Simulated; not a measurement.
Relaxation of [GeH5Si]+ (multiplicity 1). Method: PBE0/def2-TZVP, unrestricted as run.

Input:
```yaml
crystal:
  periodic: [false, false, false]
  atoms:
    - { symbol: Si, position_ang: [1.2867, -0.1339, 0.0209] }
    - { symbol: Ge, position_ang: [-1.063, 0.0823, -0.0082] }
    - { symbol: H, position_ang: [2.2976, 0.953, -0.0166] }
    - { symbol: H, position_ang: [2.0292, -1.3739, 0.029] }
    - { symbol: H, position_ang: [-1.623, -0.3484, 1.3484] }
    - { symbol: H, position_ang: [-1.3271, 1.5576, -0.2625] }
    - { symbol: H, position_ang: [-1.6004, -0.7367, -1.1109] }
basis:
  gaussian: { orbitals: def2-TZVP }
hamiltonian:
  xc: pbe0
total_charge: 1
magnetization:
  spin_polarized: true
  initial_magnetization: 0
relax:
  f_tol: 0.004
  max_steps: 150
  escape_saddle: false
```

Output:

```
[...]
relax step  10: F+E_penalty+E_count = -64457.77540852 eV  Δ(F+E_penalty+E_count) = -4.709e-5 eV  max|allowed force component| = 1.093e-2 eV/Å  Δτ_max = 0.0363 Å  (28 SCF iters, accepted)
these checks for a lower state are left out or cut short: starts, cluster_reference, orbital_swaps, neighbouring_geometries, increment
integrals: 0.04 GiB planned
889 factors; their error is unknown
mean field: 0.54 GiB planned
mean field evaluation 64: about -64457.4752 eV, gradient 2.6e-3 eV
mean field -64457.77545313 eV, -2368.7795568533 hartree, gradient 5.9e-5 eV, S^2 0.000000; 0 other end points of the search recorded, 0 dependent functions left out
the calculation of the forces begins
reference -64457.77548405 eV, -2368.7795579895 hartree; 25, 25 occupied and 90, 90 virtual orbitals, 889 factors
relax step  11: F+E_penalty+E_count = -64457.77545313 eV  Δ(F+E_penalty+E_count) = -4.461e-5 eV  max|allowed force component| = 1.986e-2 eV/Å  Δτ_max = 0.0226 Å  (27 SCF iters, accepted)
these checks for a lower state are left out or cut short: starts, cluster_reference, orbital_swaps, neighbouring_geometries, increment
integrals: 0.04 GiB planned
889 factors; their error is unknown
mean field: 0.54 GiB planned
mean field -64457.77551249 eV, -2368.7795590345 hartree, gradient 6.0e-5 eV, S^2 0.000000; 0 other end points of the search recorded, 0 dependent functions left out
the calculation of the forces begins
reference -64457.77554340 eV, -2368.7795601704 hartree; 25, 25 occupied and 90, 90 virtual orbitals, 889 factors
relax step  12: F+E_penalty+E_count = -64457.77551249 eV  Δ(F+E_penalty+E_count) = -5.936e-5 eV  max|allowed force component| = 4.332e-2 eV/Å  Δτ_max = 0.0302 Å  (28 SCF iters, accepted)
these checks for a lower state are left out or cut short: starts, cluster_reference, orbital_swaps, neighbouring_geometries, increment
integrals: 0.04 GiB planned
889 factors; their error is unknown
mean field: 0.54 GiB planned
mean field -64457.77556758 eV, -2368.7795610589 hartree, gradient 5.0e-6 eV, S^2 0.000000; 0 other end points of the search recorded, 0 dependent functions left out
the calculation of the forces begins
reference -64457.77559848 eV, -2368.7795621947 hartree; 25, 25 occupied and 90, 90 virtual orbitals, 889 factors
relax step  13: F+E_penalty+E_count = -64457.77556758 eV  Δ(F+E_penalty+E_count) = -5.509e-5 eV  max|allowed force component| = 4.066e-2 eV/Å  Δτ_max = 0.0098 Å  (26 SCF iters, accepted)
these checks for a lower state are left out or cut short: starts, cluster_reference, orbital_swaps, neighbouring_geometries, increment
integrals: 0.04 GiB planned
889 factors; their error is unknown
mean field: 0.54 GiB planned
mean field -64457.77567061 eV, -2368.7795648453 hartree, gradient 6.0e-5 eV, S^2 0.000000; 0 other end points of the search recorded, 0 dependent functions left out
the calculation of the forces begins
reference -64457.77570151 eV, -2368.7795659809 hartree; 25, 25 occupied and 90, 90 virtual orbitals, 889 factors
relax step  14: F+E_penalty+E_count = -64457.77567061 eV  Δ(F+E_penalty+E_count) = -1.030e-4 eV  max|allowed force component| = 2.543e-2 eV/Å  Δτ_max = 0.0169 Å  (27 SCF iters, accepted)
these checks for a lower state are left out or cut short: starts, cluster_reference, orbital_swaps, neighbouring_geometries, increment
integrals: 0.04 GiB planned
889 factors; their error is unknown
mean field: 0.54 GiB planned
mean field -64457.77580960 eV, -2368.7795699531 hartree, gradient 7.4e-5 eV, S^2 0.000000; 0 other end points of the search recorded, 0 dependent functions left out
the calculation of the forces begins
reference -64457.77584049 eV, -2368.7795710882 hartree; 25, 25 occupied and 90, 90 virtual orbitals, 889 factors
relax step  15: F+E_penalty+E_count = -64457.77580960 eV  Δ(F+E_penalty+E_count) = -1.390e-4 eV  max|allowed force component| = 1.999e-2 eV/Å  Δτ_max = 0.0539 Å  (27 SCF iters, accepted)
these checks for a lower state are left out or cut short: starts, cluster_reference, orbital_swaps, neighbouring_geometries, increment
integrals: 0.04 GiB planned
889 factors; their error is unknown
mean field: 0.54 GiB planned
mean field -64457.77578339 eV, -2368.7795689899 hartree, gradient 1.5e-5 eV, S^2 0.000000; 0 other end points of the search recorded, 0 dependent functions left out
the calculation of the forces begins
reference -64457.77581427 eV, -2368.7795701249 hartree; 25, 25 occupied and 90, 90 virtual orbitals, 889 factors
relax step  16: F+E_penalty+E_count = -64457.77578339 eV  Δ(F+E_penalty+E_count) = +2.621e-5 eV  max|allowed force component| = 6.114e-2 eV/Å  Δτ_max = 0.0795 Å  (29 SCF iters, rejected (line search))
these checks for a lower state are left out or cut short: starts, cluster_reference, orbital_swaps, neighbouring_geometries, increment
integrals: 0.04 GiB planned
889 factors; their error is unknown
mean field: 0.54 GiB planned
mean field evaluation 96: about -64457.4693 eV, gradient 8.0e-1 eV
mean field -64457.77592476 eV, -2368.7795741852 hartree, gradient 6.4e-5 eV, S^2 0.000000; 0 other end points of the search recorded, 0 dependent functions left out
the calculation of the forces begins
reference -64457.77595564 eV, -2368.7795753202 hartree; 25, 25 occupied and 90, 90 virtual orbitals, 889 factors
relax step  17: F+E_penalty+E_count = -64457.77592476 eV  Δ(F+E_penalty+E_count) = -1.152e-4 eV  max|allowed force component| = 2.116e-2 eV/Å  Δτ_max = 0.0394 Å  (26 SCF iters, accepted)
these checks for a lower state are left out or cut short: starts, cluster_reference, orbital_swaps, neighbouring_geometries, increment
integrals: 0.04 GiB planned
889 factors; their error is unknown
mean field: 0.54 GiB planned
mean field -64457.77595934 eV, -2368.7795754560 hartree, gradient 6.4e-5 eV, S^2 0.000000; 0 other end points of the search recorded, 0 dependent functions left out
the calculation of the forces begins
reference -64457.77599022 eV, -2368.7795765909 hartree; 25, 25 occupied and 90, 90 virtual orbitals, 889 factors
relax step  18: F+E_penalty+E_count = -64457.77595934 eV  Δ(F+E_penalty+E_count) = -3.458e-5 eV  max|allowed force component| = 3.304e-2 eV/Å  Δτ_max = 0.0415 Å  (27 SCF iters, accepted)
these checks for a lower state are left out or cut short: starts, cluster_reference, orbital_swaps, neighbouring_geometries, increment
integrals: 0.04 GiB planned
889 factors; their error is unknown
mean field: 0.54 GiB planned
mean field -64457.77599488 eV, -2368.7795767622 hartree, gradient 7.1e-5 eV, S^2 0.000000; 0 other end points of the search recorded, 0 dependent functions left out
the calculation of the forces begins
reference -64457.77602577 eV, -2368.7795778971 hartree; 25, 25 occupied and 90, 90 virtual orbitals, 889 factors
relax step  19: F+E_penalty+E_count = -64457.77599488 eV  Δ(F+E_penalty+E_count) = -3.554e-5 eV  max|allowed force component| = 1.846e-2 eV/Å  Δτ_max = 0.0023 Å  (22 SCF iters, accepted)
these checks for a lower state are left out or cut short: starts, cluster_reference, orbital_swaps, neighbouring_geometries, increment
integrals: 0.04 GiB planned
889 factors; their error is unknown
mean field: 0.55 GiB planned
mean field -64457.77602311 eV, -2368.7795777993 hartree, gradient 1.2e-5 eV, S^2 0.000000; 0 other end points of the search recorded, 0 dependent functions left out
the calculation of the forces begins
reference -64457.77605399 eV, -2368.7795789341 hartree; 25, 25 occupied and 90, 90 virtual orbitals, 889 factors
relax step  20: F+E_penalty+E_count = -64457.77602311 eV  Δ(F+E_penalty+E_count) = -2.822e-5 eV  max|allowed force component| = 7.676e-4 eV/Å  Δτ_max = 0.0045 Å  (26 SCF iters, accepted)
integrals: 0.04 GiB planned
889 factors; their error is unknown
mean field: 0.55 GiB planned
mean field evaluation 128: about -64457.7760 eV, gradient 8.4e-5 eV
mean field -64457.77602311 eV, -2368.7795777993 hartree, gradient 1.2e-5 eV, S^2 0.000000; 1 other end points of the search recorded, 0 dependent functions left out
the calculation of the forces begins
reference -64457.77605399 eV, -2368.7795789341 hartree; 25, 25 occupied and 90, 90 virtual orbitals, 889 factors
Total energy: -64457.77605399 eV, -2368.7795789341 hartree
Atom 0 at     1.280754    -0.130698    -0.002019 Å, force     0.000701    -0.000162    -0.000171 eV/Å
Atom 1 at    -1.111416     0.130214    -0.047025 Å, force     0.000131    -0.000085     0.000162 eV/Å
Atom 2 at     2.235169     0.963742     0.289011 Å, force    -0.000390    -0.000153     0.000387 eV/Å
Atom 3 at     1.972241    -1.425712    -0.197490 Å, force    -0.000234     0.000262    -0.000307 eV/Å
Atom 4 at    -1.429368    -0.227035     1.409782 Å, force    -0.000054     0.000116     0.000768 eV/Å
Atom 5 at    -1.349796     1.593796    -0.396685 Å, force    -0.000044     0.000258    -0.000489 eV/Å
Atom 6 at    -1.597585    -0.904307    -1.055474 Å, force    -0.000110    -0.000236    -0.000349 eV/Å
Dipole moment:     0.818079    -0.087095     0.008313 e Å
```

Vibrations at the relaxed geometry, end of the output:

```
the calculation of the forces begins
reference -64457.77602608 eV, -2368.7795779086 hartree; 25, 25 occupied and 90, 90 virtual orbitals, 889 factors
Total energy: -64457.77605239 eV, -2368.7795788754 hartree
Atom 0 at     1.280754    -0.130698    -0.002020 Å, force     0.000708    -0.000163    -0.000183 eV/Å
Atom 1 at    -1.111416     0.130214    -0.047025 Å, force     0.000146    -0.000065     0.000177 eV/Å
Atom 2 at     2.235169     0.963742     0.289011 Å, force    -0.000385    -0.000167     0.000398 eV/Å
Atom 3 at     1.972241    -1.425712    -0.197490 Å, force    -0.000248     0.000271    -0.000306 eV/Å
Atom 4 at    -1.429368    -0.227035     1.409782 Å, force    -0.000046     0.000120     0.000757 eV/Å
Atom 5 at    -1.349796     1.593796    -0.396685 Å, force    -0.000067     0.000266    -0.000486 eV/Å
Atom 6 at    -1.597585    -0.904307    -1.055474 Å, force    -0.000108    -0.000262    -0.000357 eV/Å
Dipole moment:     0.818079    -0.087095     0.008311 e Å
Vibrations: 44.59 293.72 343.02 345.74 565.87 649.64 737.72 844.21 853.34 959.99 2166.15 2211.41 2230.69 2253.63 2293.04 cm⁻¹, zero-point energy 1.041019 eV
```

Outcome: the intended bonds are there, in a shape that is four-coordinate with largest angles of 117° and 114°; minimum. No other multiplicity that converged ends lower. <S²> = 0.00. Bonds are judged by distance (1.2 times the sum of covalent radii, 1.32 for bridging hydrogen, 1.5 where pieces are held stiffly; atoms across a flat four-ring of two O, N, S or halogen bridges, and doubly bridged s-block atoms, are not joined).
